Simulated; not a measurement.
Mulliken charges of CH2GeNO (`O=C=[N][GeH2]`) radical from PBE/def2-TZVPP (PBE0-D4/def2-TZVP geometry).

```json
{"atom": "O1", "x (Å)": "1.357", "y (Å)": "-2.073", "z (Å)": "1.315", "charge (e)": "-0.173"}
{"atom": "C2", "x (Å)": "0.895", "y (Å)": "-1.239", "z (Å)": "0.643", "charge (e)": "0.173"}
{"atom": "N3", "x (Å)": "0.480", "y (Å)": "-0.380", "z (Å)": "-0.084", "charge (e)": "-0.207"}
{"atom": "Ge4", "x (Å)": "-0.969", "y (Å)": "0.658", "z (Å)": "-0.506", "charge (e)": "0.189"}
{"atom": "H5", "x (Å)": "-0.705", "y (Å)": "1.161", "z (Å)": "-1.939", "charge (e)": "0.010"}
{"atom": "H6", "x (Å)": "-1.016", "y (Å)": "1.809", "z (Å)": "0.525", "charge (e)": "0.008"}
```

**Question.** By hand: the dipole of these point charges (1 e Å = 4.8032 D).

**Answer.** Σ q r = (-0.378, 0.373, -0.210) e Å, of length 0.571 e Å = 2.74 D.

**Question.** How does the dipole of the full density compare? (Estimate.)

**Answer.** Computed: (-0.326, 0.314, -0.168) e Å, 2.32 D; the point charges give 1.18 times that, at 1° from its direction.

Point charges leave out the atoms' own dipoles, such as those of lone pairs, and Mulliken's split depends on the basis, so the two needn't agree.

Wall-clock times of runs on this molecule (6 atoms): PBE0-D4/def2-TZVPP single point, 2.6 s; PBE0-D4/def2-TZVP relaxation, 51 s; PBE0-D4/def2-TZVP vibrational analysis, 65 s. They ran on 4 threads of Arm Neoverse V1. The hosts were shared, and the program was a development build.
